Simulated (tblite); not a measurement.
Parent: `[CH3:1]/[CH:2]=[C:3](/[Cl:4])[SiH2:5][SiH3:6]` with C2–C3–Si5–Si6 89°, C3H9ClSi2.

Structures optimised with GFN2-xTB, isolated species. One conformer each, not checked by frequencies here.

| coordinate of the parent | value |
| --- | --- |
| C1–C2 | 1.490 Å |
| C2=C3 | 1.325 Å |
| C3–Cl4 | 1.748 Å |
| C3–Si5 | 1.896 Å |
| Si5–Si6 | 2.313 Å |
| C1–C2–C3 | 124.8° |
| C2–C3–Cl4 | 117.8° |
| C2–C3–Si5 | 130.6° |
| Cl4–C3–Si5 | 111.5° |
| C3–Si5–Si6 | 109.1° |

Q: How does the shared frame change in `[CH3:1][C:2](=[S:3])[CH2:4]/[CH:5]=[C:6](\[Cl:7])[SiH2:8][SiH3:9]` with C1–C2–C4–C5 -84°, C2–C4–C5–C6 103°, C5–C6–Si8–Si9 113°, C5H11ClSSi2? Atoms pair as C1 = C4, C2 = C5, C3 = C6, Cl4 = Cl7, Si5 = Si8, Si6 = Si9 (parent first).

A: 
```json
{"parent": "C1–C2", "relative": "C4–C5", "value in the relative": "1.503 Å", "change": "+0.013"}
{"parent": "C2=C3", "relative": "C5=C6", "value in the relative": "1.325 Å", "change": "0.000"}
{"parent": "C3–Cl4", "relative": "C6–Cl7", "value in the relative": "1.746 Å", "change": "-0.002"}
{"parent": "C3–Si5", "relative": "C6–Si8", "value in the relative": "1.896 Å", "change": "0.000"}
{"parent": "Si5–Si6", "relative": "Si8–Si9", "value in the relative": "2.317 Å", "change": "+0.004"}
{"parent": "C1–C2–C3", "relative": "C4–C5–C6", "value in the relative": "127.1°", "change": "+2.3"}
{"parent": "C2–C3–Cl4", "relative": "C5–C6–Cl7", "value in the relative": "120.4°", "change": "+2.6"}
{"parent": "C2–C3–Si5", "relative": "C5–C6–Si8", "value in the relative": "127.0°", "change": "-3.6"}
{"parent": "Cl4–C3–Si5", "relative": "Cl7–C6–Si8", "value in the relative": "112.5°", "change": "+1.0"}
{"parent": "C3–Si5–Si6", "relative": "C6–Si8–Si9", "value in the relative": "108.2°", "change": "-0.9"}
```

Of the parent's bonds, C1–C2 changes most (+0.013 Å). Bonds of the relative outside the shared frame: C1–C2 1.486, C2=S3 1.624, C2–C4 1.500 Å. Point group C1 → C1.

Q: How does the shared frame change in `[CH2:1]=[CH:2][CH2:3]/[CH:4]=[C:5](\[Cl:6])[SiH2:7][SiH3:8]` with C1–C2–C3–C4 -114°, C2–C3–C4–C5 -108°, C4–C5–Si7–Si8 -113°, C5H11ClSi2? Atoms pair as C1 = C3, C2 = C4, C3 = C5, Cl4 = Cl6, Si5 = Si7, Si6 = Si8 (parent first).

A: 
```tsv
parent	relative	value in the relative	change
C1–C2	C3–C4	1.499 Å	+0.009
C2=C3	C4=C5	1.325 Å	0.000
C3–Cl4	C5–Cl6	1.747 Å	-0.001
C3–Si5	C5–Si7	1.892 Å	-0.004
Si5–Si6	Si7–Si8	2.314 Å	+0.001
C1–C2–C3	C3–C4–C5	127.5°	+2.7
C2–C3–Cl4	C4–C5–Cl6	120.4°	+2.6
C2–C3–Si5	C4–C5–Si7	127.4°	-3.2
Cl4–C3–Si5	Cl6–C5–Si7	112.1°	+0.6
C3–Si5–Si6	C5–Si7–Si8	108.4°	-0.7
```

Of the parent's bonds, C1–C2 changes most (+0.009 Å). Bonds of the relative outside the shared frame: C1=C2 1.319, C2–C3 1.500 Å. Point group C1 → C1.

Q: How does the shared frame change in `[CH3:1][C:2](=[O:3])[O:4][CH2:5]/[CH:6]=[C:7](/[Cl:8])[SiH2:9][SiH3:10]` with C1–C2–O4–C5 -179°, C2–O4–C5–C6 179°, O4–C5–C6–C7 112°, C6–C7–Si9–Si10 -83°, C5H11ClO2Si2? Atoms pair as C1 = C5, C2 = C6, C3 = C7, Cl4 = Cl8, Si5 = Si9, Si6 = Si10 (parent first).

A: 
```
    parent     relative  value in the relative  change
     C1–C2        C5–C6                1.491 Å  +0.001
     C2=C3        C6=C7                1.327 Å  +0.002
    C3–Cl4       C7–Cl8                1.737 Å  -0.011
    C3–Si5       C7–Si9                1.902 Å  +0.006
   Si5–Si6     Si9–Si10                2.315 Å  +0.002
  C1–C2–C3     C5–C6–C7                 123.8°    -1.0
 C2–C3–Cl4    C6–C7–Cl8                 117.8°     0.0
 C2–C3–Si5    C6–C7–Si9                 129.9°    -0.7
Cl4–C3–Si5   Cl8–C7–Si9                 112.3°    +0.8
C3–Si5–Si6  C7–Si9–Si10                 108.2°    -0.9
```

Of the parent's bonds, C3–Cl4 changes most (-0.011 Å). Bonds of the relative outside the shared frame: C1–C2 1.505, C2=O3 1.202, C2–O4 1.338, O4–C5 1.433 Å. Point group C1 → C1.

Q: How does the shared frame change in `[O:1]=[C:2]([OH:3])[CH2:4]/[CH:5]=[C:6](\[Cl:7])[SiH2:8][SiH3:9]` with O1–C2–O3–H 0°, O1–C2–C4–C5 0°, C2–C4–C5–C6 113°, C5–C6–Si8–Si9 108°, C4H9ClO2Si2? Atoms pair as C1 = C4, C2 = C5, C3 = C6, Cl4 = Cl7, Si5 = Si8, Si6 = Si9 (parent first).

A: 
```tsv
parent	relative	value in the relative	change
C1–C2	C4–C5	1.494 Å	+0.004
C2=C3	C5=C6	1.325 Å	0.000
C3–Cl4	C6–Cl7	1.743 Å	-0.005
C3–Si5	C6–Si8	1.895 Å	-0.001
Si5–Si6	Si8–Si9	2.315 Å	+0.002
C1–C2–C3	C4–C5–C6	126.9°	+2.1
C2–C3–Cl4	C5–C6–Cl7	120.3°	+2.5
C2–C3–Si5	C5–C6–Si8	127.1°	-3.5
Cl4–C3–Si5	Cl7–C6–Si8	112.6°	+1.1
C3–Si5–Si6	C6–Si8–Si9	108.8°	-0.3
```

Of the parent's bonds, C1–C2 and C3–Cl4 change most and about equally (-0.005 to +0.004 Å). Bonds of the relative outside the shared frame: O1=C2 1.200, C2–O3 1.341, C2–C4 1.512 Å. Point group C1 → C1.

The numbers are calculated, not measured.

Cost: 5 timed runs behind this (GFN2-xTB geometry optimisation; inputs of 15 to 21 atoms) took 0.19 to 1.4 s of wall time each (median 0.56 s), on one thread of Arm Neoverse V1 or Arm Neoverse V2. The hosts were shared with other jobs.
